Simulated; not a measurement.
Ionisation ladder of tin, from Sn I to Sn XXII. Each ion is in the ground configuration listed by NIST, and IE = E(next ion) - E(this ion). Method: Dirac Kohn-Sham, PBE, spin-unpolarised, spherical densities, finite nucleus; open shells fill j = l - 1/2 first; Fermi nuclear charge, rms radius 4.6519 fm; computed with a radial shooting solver on a logarithmic mesh with Libxc functionals.

[
 {"species": "Sn I", "configuration": "[Kr] 4d10 5s2 5p2", "E (hartree)": "-6178.86155", "IE, Delta-SCF (eV)": "7.095", "-e(HOMO) (eV)": "3.831", "HOMO": "5p1/2", "<r> HOMO (bohr)": "3.17", "IE, NIST (eV)": "7.344", "kind": "exp.", "error (eV)": "-0.249"},
 {"species": "Sn II", "configuration": "[Kr] 4d10 5s2 5p1", "E (hartree)": "-6178.60080", "IE, Delta-SCF (eV)": "14.350", "-e(HOMO) (eV)": "10.559", "HOMO": "5p1/2", "<r> HOMO (bohr)": "2.84", "IE, NIST (eV)": "14.633", "kind": "exp.", "error (eV)": "-0.283"},
 {"species": "Sn III", "configuration": "[Kr] 4d10 5s2", "E (hartree)": "-6178.07345", "IE, Delta-SCF (eV)": "30.970", "-e(HOMO) (eV)": "26.085", "HOMO": "5s1/2", "<r> HOMO (bohr)": "2.22", "IE, NIST (eV)": "30.506", "kind": "exp.", "error (eV)": "+0.464"},
 {"species": "Sn IV", "configuration": "[Kr] 4d10 5s1", "E (hartree)": "-6176.93531", "IE, Delta-SCF (eV)": "41.122", "-e(HOMO) (eV)": "35.952", "HOMO": "5s1/2", "<r> HOMO (bohr)": "2.12", "IE, NIST (eV)": "40.74", "kind": "exp.", "error (eV)": "+0.382"},
 {"species": "Sn V", "configuration": "[Kr] 4d10", "E (hartree)": "-6175.42413", "IE, Delta-SCF (eV)": "76.565", "-e(HOMO) (eV)": "67.234", "HOMO": "4d5/2", "<r> HOMO (bohr)": "1.07", "IE, NIST (eV)": "77.03", "kind": "exp.", "error (eV)": "-0.465"},
 {"species": "Sn VI", "configuration": "[Kr] 4d9", "E (hartree)": "-6172.61042", "IE, Delta-SCF (eV)": "95.934", "-e(HOMO) (eV)": "86.077", "HOMO": "4d5/2", "<r> HOMO (bohr)": "1.04", "IE, NIST (eV)": "94", "kind": "theory", "error (eV)": "+1.934"},
 {"species": "Sn VII", "configuration": "[Kr] 4d8", "E (hartree)": "-6169.08491", "IE, Delta-SCF (eV)": "116.29", "-e(HOMO) (eV)": "105.96", "HOMO": "4d5/2", "<r> HOMO (bohr)": "1.01", "IE, NIST (eV)": "113", "kind": "theory", "error (eV)": "+3.4"},
 {"species": "Sn VIII", "configuration": "[Kr] 4d7", "E (hartree)": "-6164.81119", "IE, Delta-SCF (eV)": "137.57", "-e(HOMO) (eV)": "126.78", "HOMO": "4d5/2", "<r> HOMO (bohr)": "0.985", "IE, NIST (eV)": "135", "kind": "theory", "error (eV)": "+2.6"},
 {"species": "Sn IX", "configuration": "[Kr] 4d6", "E (hartree)": "-6159.75564", "IE, Delta-SCF (eV)": "159.70", "-e(HOMO) (eV)": "148.50", "HOMO": "4d5/2", "<r> HOMO (bohr)": "0.961", "IE, NIST (eV)": "156", "kind": "theory", "error (eV)": "+3.7"},
 {"species": "Sn X", "configuration": "[Kr] 4d5", "E (hartree)": "-6153.88682", "IE, Delta-SCF (eV)": "182.64", "-e(HOMO) (eV)": "171.04", "HOMO": "4d5/2", "<r> HOMO (bohr)": "0.938", "IE, NIST (eV)": "184", "kind": "theory", "error (eV)": "-1.4"},
 {"species": "Sn XI", "configuration": "[Kr] 4d4", "E (hartree)": "-6147.17504", "IE, Delta-SCF (eV)": "207.93", "-e(HOMO) (eV)": "195.87", "HOMO": "4d3/2", "<r> HOMO (bohr)": "0.911", "IE, NIST (eV)": "208", "kind": "theory", "error (eV)": "-0.1"},
 {"species": "Sn XII", "configuration": "[Kr] 4d3", "E (hartree)": "-6139.53371", "IE, Delta-SCF (eV)": "232.53", "-e(HOMO) (eV)": "220.11", "HOMO": "4d3/2", "<r> HOMO (bohr)": "0.892", "IE, NIST (eV)": "232", "kind": "theory", "error (eV)": "+0.5"},
 {"species": "Sn XIII", "configuration": "[Kr] 4d2", "E (hartree)": "-6130.98829", "IE, Delta-SCF (eV)": "257.84", "-e(HOMO) (eV)": "245.07", "HOMO": "4d3/2", "<r> HOMO (bohr)": "0.874", "IE, NIST (eV)": "258", "kind": "theory", "error (eV)": "-0.2"},
 {"species": "Sn XIV", "configuration": "[Kr] 4d1", "E (hartree)": "-6121.51269", "IE, Delta-SCF (eV)": "283.84", "-e(HOMO) (eV)": "270.73", "HOMO": "4d3/2", "<r> HOMO (bohr)": "0.857", "IE, NIST (eV)": "282", "kind": "theory", "error (eV)": "+1.8"},
 {"species": "Sn XV", "configuration": "[Kr]", "E (hartree)": "-6111.08184", "IE, Delta-SCF (eV)": "380.84", "-e(HOMO) (eV)": "366.77", "HOMO": "4p3/2", "<r> HOMO (bohr)": "0.797", "IE, NIST (eV)": "379", "kind": "theory", "error (eV)": "+1.8"},
 {"species": "Sn XVI", "configuration": "[Ar] 3d10 4s2 4p5", "E (hartree)": "-6097.08625", "IE, Delta-SCF (eV)": "409.26", "-e(HOMO) (eV)": "394.98", "HOMO": "4p3/2", "<r> HOMO (bohr)": "0.787", "IE, NIST (eV)": "407", "kind": "theory", "error (eV)": "+2.3"},
 {"species": "Sn XVII", "configuration": "[Ar] 3d10 4s2 4p4", "E (hartree)": "-6082.04633", "IE, Delta-SCF (eV)": "438.08", "-e(HOMO) (eV)": "423.60", "HOMO": "4p3/2", "<r> HOMO (bohr)": "0.777", "IE, NIST (eV)": "437", "kind": "theory", "error (eV)": "+1.1"},
 {"species": "Sn XVIII", "configuration": "[Ar] 3d10 4s2 4p3", "E (hartree)": "-6065.94729", "IE, Delta-SCF (eV)": "467.26", "-e(HOMO) (eV)": "452.61", "HOMO": "4p3/2", "<r> HOMO (bohr)": "0.768", "IE, NIST (eV)": "466", "kind": "theory", "error (eV)": "+1.3"},
 {"species": "Sn XIX", "configuration": "[Ar] 3d10 4s2 4p2", "E (hartree)": "-6048.77592", "IE, Delta-SCF (eV)": "508.24", "-e(HOMO) (eV)": "493.10", "HOMO": "4p1/2", "<r> HOMO (bohr)": "0.742", "IE, NIST (eV)": "506", "kind": "theory", "error (eV)": "+2.2"},
 {"species": "Sn XX", "configuration": "[Ar] 3d10 4s2 4p1", "E (hartree)": "-6030.09841", "IE, Delta-SCF (eV)": "538.71", "-e(HOMO) (eV)": "523.43", "HOMO": "4p1/2", "<r> HOMO (bohr)": "0.734", "IE, NIST (eV)": "537", "kind": "theory", "error (eV)": "+1.7"},
 {"species": "Sn XXI", "configuration": "[Ar] 3d10 4s2", "E (hartree)": "-6010.30127", "IE, Delta-SCF (eV)": "613.51", "-e(HOMO) (eV)": "597.84", "HOMO": "4s1/2", "<r> HOMO (bohr)": "0.714", "IE, NIST (eV)": "608", "kind": "theory", "error (eV)": "+5.5"},
 {"species": "Sn XXII", "configuration": "[Ar] 3d10 4s1", "E (hartree)": "-5987.75502", "IE, Delta-SCF (eV)": "645.24", "-e(HOMO) (eV)": "629.27", "HOMO": "4s1/2", "<r> HOMO (bohr)": "0.707", "IE, NIST (eV)": "642.4", "kind": "semi-emp.", "error (eV)": "+2.9"}
]

Reference values: NIST Atomic Spectra Database (exp. = measured, semi-emp. = semi-empirical, theory = theoretical value adopted there). The ionisation energy per charge of the ion left behind rises most, in proportion, at Sn V ([Kr] 4d10), from 10.280 to 15.313 eV. Against the entries that are not theoretical the mean signed error is -0.5 % and the largest -3.4 %. Spin polarisation and multiplet splitting are left out, so open shells lie too high by an amount that depends on their filling.

Beside tabulated values, note that spin-unpolarised runs miss the spin-polarisation part of the exchange energy of open shells.

Time and hardware: 23 timed runs behind this needed 0.08 to 0.14 s of wall time each (median 0.11 s), on one thread (processor not recorded).
